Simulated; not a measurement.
Cost and result up the ladder for cis-V(OEt)2(malonaldehydate)2 (C₁₀H₁₆O₆V) (33 atoms). Charge 0, multiplicity 2. Geometry: PBE-D4/def2-SVP.

Cartesian coordinates in Å:
```
C -0.921 1.726 2.271
C -2.220 0.928 2.283
C -1.623 -1.584 -0.543
C -3.126 -1.789 -0.683
C 3.148 0.814 0.636
C 3.034 -0.285 1.522
C 1.833 -0.969 1.745
C 0.794 1.503 -2.963
C 1.494 0.365 -3.384
C 1.652 -0.752 -2.538
O -0.256 1.709 1.035
O -1.310 -0.213 -0.576
O 2.232 1.308 -0.081
O 0.697 -0.747 1.197
O 0.261 1.661 -1.808
O 1.244 -0.848 -1.336
V 0.261 0.586 -0.220
H -0.223 1.339 3.053
H -1.118 2.795 2.525
H -2.728 1.056 3.260
H -2.905 1.272 1.482
H -2.024 -0.151 2.129
H -1.076 -2.106 -1.366
H -1.241 -2.033 0.406
H -3.375 -2.870 -0.684
H -3.669 -1.308 0.155
H -3.495 -1.344 -1.629
H 4.153 1.298 0.558
H 3.925 -0.603 2.081
H 1.840 -1.799 2.490
H 0.658 2.353 -3.668
H 1.904 0.334 -4.402
H 2.183 -1.644 -2.948
```

The program on 2 threads of AMD EPYC 7R13 on a shared host and a share (18 GiB) of an NVIDIA H100 80GB HBM3. Times are rough, and most runs start from the orbitals of an earlier one. No level here is sound enough to serve as a yardstick. Binding counts from free atoms at the same level (C triplet, O triplet, V quartet, H doublet; other spins of the atoms weren't run), without zero-point energy or a counterpoise term.

Correlated methods freeze 21 core orbitals; core or outer-core shells of V are correlated, in sets that lack core-valence functions. The rows differ in basis, and correlated rows in double-zeta sets carry the largest basis error. Single mean-field runs in def2-TZVP are fitted with def2-universal-jkfit. No other spin state of charge 0 was run. Another isomer (doublet) lies 2.22 eV lower at PBE0-D4/def2-TZVP; other spin states weren't run for this one.

Correlated methods converge slowly with the basis, most of all in double-zeta sets.

| level | functions | wall time | binding energy per atom (eV) |
| --- | --- | --- | --- |
| HF/STO-3G | 114 | 1.6 s | 3.71 |
| MP2/def2-SVP | 335 | 3.7 s | 4.42 |
| PBE0-D4/def2-SVP | 335 | 4.4 s | 4.62 |
| B97M-V/def2-TZVP | 637 | 9 s | 4.55 |
